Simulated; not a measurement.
Total energies of C₂H₈MoO₅, SMILES `C[O][Mo](=[O])([OH])([OH])[O]C`.

```json
{"atom": "C1", "x (Å)": "1.210", "y (Å)": "-0.838", "z (Å)": "-1.717"}
{"atom": "O2", "x (Å)": "1.236", "y (Å)": "-0.033", "z (Å)": "-0.571"}
{"atom": "Mo3", "x (Å)": "0.264", "y (Å)": "-0.192", "z (Å)": "1.004"}
{"atom": "O4", "x (Å)": "0.930", "y (Å)": "0.962", "z (Å)": "2.003"}
{"atom": "O5", "x (Å)": "1.088", "y (Å)": "-1.873", "z (Å)": "1.304"}
{"atom": "O6", "x (Å)": "-1.136", "y (Å)": "-1.135", "z (Å)": "1.937"}
{"atom": "O7", "x (Å)": "-1.250", "y (Å)": "0.653", "z (Å)": "0.223"}
{"atom": "C8", "x (Å)": "-1.149", "y (Å)": "1.947", "z (Å)": "-0.328"}
{"atom": "H9", "x (Å)": "1.934", "y (Å)": "-0.455", "z (Å)": "-2.438"}
{"atom": "H10", "x (Å)": "0.212", "y (Å)": "-0.836", "z (Å)": "-2.171"}
{"atom": "H11", "x (Å)": "1.474", "y (Å)": "-1.866", "z (Å)": "-1.443"}
{"atom": "H12", "x (Å)": "0.545", "y (Å)": "-2.538", "z (Å)": "1.738"}
{"atom": "H13", "x (Å)": "-1.976", "y (Å)": "-0.668", "z (Å)": "1.893"}
{"atom": "H14", "x (Å)": "-2.130", "y (Å)": "2.233", "z (Å)": "-0.715"}
{"atom": "H15", "x (Å)": "-0.420", "y (Å)": "1.965", "z (Å)": "-1.147"}
{"atom": "H16", "x (Å)": "-0.833", "y (Å)": "2.675", "z (Å)": "0.427"}
```

The species carries charge 0 and has multiplicity 1. Correlated methods include outer-core shells of Mo, which these sets cover unevenly. Mo: def2 effective core potential. Geometry: relaxed with PBE0-D4/def2-TZVP. It is one conformer, not always the lowest. Basis def2-TZVPP.

RPA on PBE orbitals: Hartree–Fock energy of these orbitals -522.35742 Eh, correlation -3.22796 Eh (frozen core).

```json
{"functional": "LDA (SPW92)", "energy without D4 (Eh)": "-522.21345", "D4 term (kJ/mol)": "–"}
{"functional": "PBE", "energy without D4 (Eh)": "-525.27503", "D4 term (kJ/mol)": "-39.5"}
{"functional": "revPBE", "energy without D4 (Eh)": "-525.65001", "D4 term (kJ/mol)": "-114.9"}
{"functional": "B97M-V", "energy without D4 (Eh)": "-525.62381", "D4 term (kJ/mol)": "–"}
{"functional": "PBE0", "energy without D4 (Eh)": "-525.19923", "D4 term (kJ/mol)": "-33.8"}
{"functional": "B3LYP", "energy without D4 (Eh)": "-525.74694", "D4 term (kJ/mol)": "-62.8"}
{"functional": "BHLYP", "energy without D4 (Eh)": "-525.31698", "D4 term (kJ/mol)": "-48.2"}
{"functional": "CAM-B3LYP", "energy without D4 (Eh)": "-525.50080", "D4 term (kJ/mol)": "-34.4"}
{"functional": "ωB97M-V", "energy without D4 (Eh)": "-525.45514", "D4 term (kJ/mol)": "–"}
{"functional": "B2PLYP", "energy without D4 (Eh)": "-525.33044", "D4 term (kJ/mol)": "–"}
```

Question: Give the same for BLYP, r2SCAN, r2SCANh, r2SCAN0, HSE06 (plane-wave form), LC-ωPBE, ωB97X-V, PBE-QIDH. (Best estimate.)

Answer: the program gave:
```csv
functional,energy without D4 (Eh),D4 term (kJ/mol)
BLYP,-525.62914,-84.7
r2SCAN,-525.55169,-10.5
r2SCANh,-525.48634,-11.1
r2SCAN0,-525.39167,-12.2
HSE06 (plane-wave form),-525.17769,-31.6
LC-ωPBE,-525.44333,–
ωB97X-V,-525.51106,–
PBE-QIDH,-525.07688,–
```

B3LYP takes the VWN-RPA correlation (the form of Gaussian; ORCA's B3LYP/G). HSE06 is the plane-wave form, built on full-range PBE exchange. The double hybrids freeze the cores in their second-order part.

LC-ωPBE has ω = 0.4 bohr⁻¹.

Wall times of runs on this molecule (16 atoms): LC-wPBE/def2-TZVPP single point, 4.7 s; wB97M-V/def2-TZVPP single point, 6 s; wB97X-V/def2-TZVPP single point, 6.5 s; B97M-V/def2-TZVPP single point, 11 s; PBE0-D4/def2-TZVP relaxation, 3.3 min; PBE0-D4/def2-TZVP vibrational analysis, 5.4 min. They ran on one NVIDIA H100 GPU, with 3 threads (processor not recorded). Some GPUs were shared, so the times are rough. The program was a development build.
